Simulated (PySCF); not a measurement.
# [Ra(NH3)3]2+: one run

[Ra(NH3)3]2+ (singlet). PySCF 2.14.0, RKS CAM-B3LYP, Ra CRENBL with ECP78, N def2-SVP, H def2-SVP; non-relativistic Hamiltonian with scalar-relativistic core potentials where named; density fitting; no spin-orbit coupling. Purpose: singlet excitations, Tamm-Dancoff CAM-B3LYP.

```python
mol = gto.M(atom='''
Ra     0.00000    -0.00000     0.00000
N      2.93192    -0.00025     0.00000
H      3.37357    -0.46417     0.80359
H      3.37357    -0.46417    -0.80359
H      3.37221     0.92821    -0.00000
N     -1.46574     2.53924     0.00000
H     -1.28481     3.15368     0.80359
H     -1.28481     3.15368    -0.80359
H     -2.48996     2.45632     0.00000
N     -1.46617    -2.53899    -0.00000
H     -2.08877    -2.68952     0.80359
H     -2.08877    -2.68952    -0.80359
H     -0.88226    -3.38452     0.00000''',
    basis={'Ra': 'CRENBL', 'N': 'def2-SVP', 'H': 'def2-SVP'},
    ecp={'Ra': 'CRENBL'},
    charge=2, spin=0)
mf = dft.RKS(mol, xc='CAMB3LYP')
mf.grids.atom_grid = (50, 194)
mf = mf.density_fit()  # fitting sets: Ra AutoAux, N def2-universal-JKFIT, H def2-universal-JKFIT
mf.conv_tol = 1e-08; mf.max_cycle = 55
mf.kernel(dm0)  # dm0: converged density of the relaxed state
td = mf.TDA(); td.nstates = 8; td.kernel()
```

Run from Python with OMP_NUM_THREADS=2; the lines above give its settings. Where DIIS fails, smearing, a level shift and second-order steps follow.
It took 2.2 min on 2 threads of Arm Neoverse N1, on a shared host, from an already converged density.

(1) Where do the frontier levels lie, over both spins?

(2) What are the Mulliken charges and spins?

(3) Which singlet excitations follow (Tamm-Dancoff, 8 states)?

The geometry was relaxed with r2SCAN (Ra CRENBL with ECP78, N def2-SVP, H def2-SVP).

Results:

(1) HOMO -18.29 eV, LUMO -8.14 eV. 

(2) 
```csv
atom,charge (e),spin (e)
Ra1,1.520,0.000
N2,-0.354,0.000
H3,0.171,0.000
H4,0.171,0.000
H5,0.172,0.000
N6,-0.354,0.000
H7,0.171,0.000
H8,0.171,0.000
H9,0.172,0.000
N10,-0.354,0.000
H11,0.171,0.000
H12,0.171,0.000
H13,0.172,0.000
```

(3) 
```tsv
state	eV	oscillator strength
1	7.32	0.0625
2	7.32	0.0625
3	7.71	0.0000
4	8.41	0.0119
5	8.50	0.0000
6	8.50	0.0000
7	8.65	0.0000
8	8.72	0.0005
```
